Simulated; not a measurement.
Pr(OMe)3 (C3H9O3Pr). Total charge 0; triplet. Geometry r2SCAN-D4/def2-SVP, basis def2-TZVP.

| run | HOMO (eV) | LUMO (eV) |
| --- | --- | --- |
| A | -10.69 | 0.33 |
| B | -3.85 | -2.49 |
| C | -9.37 | 0.30 |
| D | -6.59 | -1.25 |
| E | -3.33 | -2.78 |

In the def2 sets Pr takes a core potential; there is no spin–orbit coupling. LC-ωPBE has ω = 0.4 bohr⁻¹. With an open 4f shell the SCF may have ended on a state above the lowest.

HOMO and LUMO are taken over both spins.

Question: The runs used HF, LC-ωPBE, PBE, PBE0, r2SCAN. Estimate which is which.

Answer: A HF (100 % exact exchange); B r2SCAN (0 % exact exchange); C LC-ωPBE (range-separated); D PBE0 (25 % exact exchange); E PBE (0 % exact exchange). Exact exchange lowers occupied and raises empty levels; among semilocal functionals meta-GGAs tend to open the gap a little, and such runs are hard to tell apart. The gap grows from 0.55 eV (PBE) to 11.01 eV (HF).

Timing: 5 timed runs behind this (inputs of 16 atoms) took 92 s to 3.4 min of wall time each (median 2.9 min), on 4 threads of Intel Xeon at 2.7 GHz. The hosts were shared, and the program was a development build.
